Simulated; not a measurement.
`C[O][GeH]([CH3])[SeH]` + `C1OCS1` → `[SeH]C1OCS1` + `C[O][GeH2][CH3]`  (formal exchange of groups at the Se–Ge bond)

Program: an electronic-structure code. Geometries: PBE0-D4/def2-TZVP. ΔE: electronic, gas phase. CCSD(T)/CBS adds triple-zeta CCSD(T) − MP2 to the extrapolated MP2 energy (def2 sets, frozen cores). For Ge, Se outer-core shells are correlated without core-valence functions, which leaves a few kJ/mol of doubt a bond. Scalar relativity is left out up to krypton. Each species was taken in one conformer, which may not be the lowest.

```json
{"species": "`C[O][GeH]([CH3])[SeH]`", "HF/def2-QZVPP energy (Eh)": "-4630.67754"}
{"species": "`C1OCS1`", "HF/def2-QZVPP energy (Eh)": "-550.49651"}
{"species": "`[SeH]C1OCS1`", "HF/def2-QZVPP energy (Eh)": "-2950.38122"}
{"species": "`C[O][GeH2][CH3]`", "HF/def2-QZVPP energy (Eh)": "-2230.74939"}
```

Question: Work out ΔE.

Answer: ΔE = (-2950.38122) + (-2230.74939) − (-4630.67754) − (-550.49651) = 0.04344 Eh = +1.18 eV. CCSD(T)/CBS gives +1.06 eV.

Largest T1 diagnostic among the species: 0.012.

From PBE to PBE0 (25 % exact exchange), in def2-TZVPP and without D4, ΔE moves by +0.08 eV. In def2-TZVPP, CCSD(T) changes the Hartree–Fock value by −0.14 eV (the triples alone add −0.03 eV) and MP2 changes it by −0.14 eV.

Wall-clock times of runs on species here: PBE0-D4/def2-TZVP vibrational analysis (2 runs), 35 to 90 s each. They ran on 2 to 4 threads of Intel Xeon 6975P-C or Intel Xeon Platinum 8581C. Shared hosts; development build.
